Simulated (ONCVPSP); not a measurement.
# Plane-wave convergence, ONCV potential for francium

francium, optimised norm-conserving Vanderbilt (ONCV), made with ONCVPSP 4.0.1 (BLYP, scalar-relativistic). Core [Xe] 4f14 5d10, reference 6s2 6p6 6d0.5 7s0.5. Waves: 6s+7s: rc 3.35 bohr, ncon 5, nbas 9, qcut 4.3 1/bohr, 2 projectors; 6p: rc 3.75 bohr, ncon 4, nbas 8, qcut 4.4 1/bohr, 2 projectors, debl 2.1 Ha; 6d: rc 4.00 bohr, ncon 4, nbas 9, qcut 2.1 1/bohr, 2 projectors, debl 0.6 Ha. Local part: polynomial inside 2.65 bohr (lpopt 4, dvloc0 0 Ha). Core correction: Teter function, parameters optimised by the program.

Task: For each optimised wave give the share of its norm inside rc, the residual kinetic energy above qcut (Ha) and the cutoffs (Ha) for errors of 10, 1, 0.1 and 0.01 mHa per electron.

Result:

```tsv
wave	norm inside rc	residual KE	10 mHa	1 mHa	0.1 mHa	0.01 mHa
6s	0.987	4.5e-07	3.3	5.5	6.8	8.0
7s	0.118	5.0e-07	1.4	4.8	6.5	7.9
6p	0.950	1.7e-09	2.4	3.4	4.2	4.9
p projector 2	0.226	2.9e-06	3.2	4.8	8.0	9.3
6d	0.205	4.9e-04	1.1	2.0	4.9	18.6
d projector 2	0.183	7.5e-03	2.1	2.9	5.8	13.5
```

The occupied waves need 5.5 Ha and 6.8 Ha for 1 and 0.1 mHa. 2 of 4 tests not solved or not reliable.

Cost: the ONCVPSP run behind this took 9.7 s on one thread (processor not recorded).
